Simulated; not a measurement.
`O=CC1([SiH3])O[SiH2]1` → 2 C• + 6 H• + 2 O• + 2 Si•  (atomization)

Gas-phase electronic energies from the program, PBE0-D4/def2-TZVP geometries. CCSD(T)/CBS is the MP2 limit (def2-TZVPP, def2-QZVPP) plus CCSD(T) − MP2 in def2-TZVPP, frozen cores. This one scheme is used for every species, atoms too. No spin–orbit coupling; open shells (•) take unrestricted orbitals. Spin–orbit coupling would lower the free atoms: a little for C, O, Si. Each species was taken in one conformer, which may not be the lowest.

| species | CCSD(T)/CBS(def2) energy (Eh) |
| --- | --- |
| `O=CC1([SiH3])O[SiH2]1` | -808.17576 |
| C• | -37.79194 |
| H• | -0.50000 |
| O• | -75.00631 |
| Si• | -288.94402 |

Q: Work out ΔE.

A: ΔE = 6 × (-0.50000) + 2 × (-37.79194) + 2 × (-75.00631) + 2 × (-288.94402) − (-808.17576) = 1.69122 Eh = +4440.3 kJ/mol.

Largest T1 diagnostic among the species: 0.016.

From PBE to PBE0 (25 % exact exchange), in def2-TZVPP and without D4, ΔE moves by −107.2 kJ/mol: exact exchange takes away binding that semilocal exchange gives to molecules. The D4 term adds +50.1 kJ/mol with B3LYP and +26.3 kJ/mol with PBE0; it sums over pairs of atoms, weighted by their polarisabilities, and B3LYP, whose exchange is more repulsive, gets the larger term.

B3LYP here is the variant with VWN-RPA as its local correlation; programs differ in this.

For atomizations the MP2-based limit and the directly extrapolated one differ by several kJ/mol either way, and by 10 to 25 for some Ge, Se and Sn compounds, so smaller differences from it don't rank the levels.

Wall-clock times of runs on species here (12 atoms): PBE0-D4/def2-TZVPP single point, 5.5 s; MP2/def2-QZVPP single point, 54 s; PBE0-D4/def2-TZVP relaxation, 76 s; CCSD(T)/def2-TZVPP single point, 7.3 min. They ran on 4 threads of Arm Neoverse V1. The hosts were shared, so the times are rough. The program was a development build.
